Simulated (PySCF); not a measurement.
Ge, charge +2, singlet (a state made from the parent by changing its charge).

Input for PySCF:
```python
from pyscf import gto, scf, dft

mol = gto.Mole()
mol.atom = '''
    Ge    0.000000    0.000000    0.000000
'''
mol.basis = 'cc-pvtz'
mol.charge = 2
mol.spin = 0
mol.verbose = 4
mol.build()

mf = dft.RKS(mol)
mf.xc = 'tpss'
mf.kernel()
mf.analyze()
```

Question: What does this run give for the HOMO energy, number of basis functions, HOMO-LUMO gap, total energy?

Answer: 
```
Item                               Value
-------------------------  -------------
HOMO energy                    -28.71 eV
number of basis functions             43
HOMO-LUMO gap                    9.09 eV
total energy               -2076.0523 Eh
```
